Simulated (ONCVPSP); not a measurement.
## Pseudopotential generation for curium (Cm): ONCV, LDA (Perdew-Wang 92), scalar-relativistic.

* Element: Cm (Z = 96)
* Generator: ONCVPSP 4.0.1
* Type: optimised norm-conserving Vanderbilt (ONCV)
* Functional: LDA (Perdew-Wang 92)
* Relativity: scalar-relativistic
* Frozen core: [Xe] 4f14 5d10
* Valence charge: 18
* Reference configuration: 5f7 6s2 6p6 6d1 (charge +2)
* Partial waves: 6s: rc 1.45 bohr, ncon 4, nbas 8, qcut 4.4 1/bohr, 2 projectors, debl 3.5 Ha; 6p: rc 2.70 bohr, ncon 4, nbas 7, qcut 5.8 1/bohr, 2 projectors, debl 1.8 Ha; 6d: rc 3.05 bohr, ncon 4, nbas 9, qcut 5.6 1/bohr, 2 projectors, debl 2.1 Ha; 5f: rc 1.30 bohr, ncon 3, nbas 7, qcut 11.8 1/bohr, 2 projectors, debl 3.1 Ha
* Local potential: polynomial inside 0.95 bohr (lpopt 1, dvloc0 6 Ha)
* Core correction: Teter function, fcfact 2.75, rcfact 1.3

In the p channel the program set the typed energies aside and used -1.472, 0.050 Ha.

What the tests gave:

```
Cutoffs needed             : 76 Ha and 88 Ha (the cutoffs (Ha) at which the residual kinetic energy of the hardest occupied pseudo-wave falls to 1 and 0.1 mHa per electron)
Ghost test                 : ghosts flagged at negative energy: s at -125.2 eV, p at -27.1 eV; GHOST(+) flagged for d at 71.7 eV; a true bound ghost makes a file unfit for plane-wave use
Largest excitation error   : +94 meV (all-electron minus pseudo) for 5f6 6s2 6p6 6d2 7s1, out of 4 test configurations
rms error of d²Exc/dni dnj : 5.78 mHa without and 3.06 mHa with the model core
```

Generation and tests took about 6.8 s on one core of a shared server CPU.
